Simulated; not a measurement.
Values are calculated unless marked as measured or tabulated.
All-electron atom: Bi+ in [Hg] 6p2 (the NIST ground configuration). Level of theory: scalar-relativistic Kohn-Sham, PBE, spin-polarised, spherical densities, finite nucleus; open shells are filled with parallel spins first (spin-orbit coupling, left out, can overturn this in heavy ions); Fermi nuclear charge, rms radius 5.5211 fm (a radial shooting solver on a logarithmic mesh with Libxc functionals).

Unscreened Slater integrals over Kohn-Sham orbitals (hartree). They are taken over the spin-up orbitals. Empty in this configuration: 7s.

\begin{tabular}{lr}
integral & value \\ \hline
F0(6p,6p) & 0.32440 \\
F2(6p,6p) & 0.17590 \\
F0(6p,6s) & 0.36182 \\
G1(6p,6s) & 0.22036 \\
F0(6p,5d) & 0.40153 \\
F2(6p,5d) & 0.12265 \\
G1(6p,5d) & 0.046949 \\
G3(6p,5d) & 0.039591 \\
F0(6p,5p) & 0.41189 \\
F2(6p,5p) & 0.091988 \\
G0(6p,5p) & 0.015093 \\
G2(6p,5p) & 0.020362 \\
F0(6p,7s) & 0.20011 \\
G1(6p,7s) & 0.026225 \\
F0(6s,6s) & 0.42251 \\
F0(6s,5d) & 0.50155 \\
G2(6s,5d) & 0.10310 \\
F0(6s,5p) & 0.52200 \\
G1(6s,5p) & 0.039188 \\
F0(6s,7s) & 0.20715 \\
G0(6s,7s) & 0.010367 \\
F0(5d,5d) & 0.73099 \\
F2(5d,5d) & 0.38191 \\
F4(5d,5d) & 0.25516 \\
F0(5d,5p) & 0.81704 \\
F2(5d,5p) & 0.41330 \\
G1(5d,5p) & 0.50445 \\
G3(5d,5p) & 0.31427 \\
F0(5d,7s) & 0.21685 \\
G2(5d,7s) & 0.0099637 \\
F0(5p,5p) & 0.94780 \\
F2(5p,5p) & 0.51149 \\
F0(5p,7s) & 0.21970 \\
G1(5p,7s) & 0.0050334 \\
F0(7s,7s) & 0.16538 \\
\end{tabular}

Derived for the open shells (J is the average intra-shell exchange parameter used in DFT+U). 6p: J = F2/5 = 0.03518 hartree.

Run time: the run behind this needed 0.4 s of wall time on one thread (processor not recorded).
